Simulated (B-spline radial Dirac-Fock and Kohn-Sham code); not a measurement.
The computed values come from a radial B-spline solver: Dirac-Fock ΔSCF + Breit + QED. Free atoms and ions in their tabulated ground configurations, energies from the vacuum level.

**Question.** Order these levels by binding energy, lowest first.
A. Dy⁴⁺ 3p3/2
B. Pb 3d3/2
C. Ho 3p1/2
D. Mg⁵⁺ 1s
E. Lr²⁺ 4s
F. Yb⁵⁺ 3s

**Answer.** D (1468.4 eV), A (1742.9 eV), C (1926.7 eV), E (2207.5 eV), F (2485.7 eV), B (2593.8 eV).
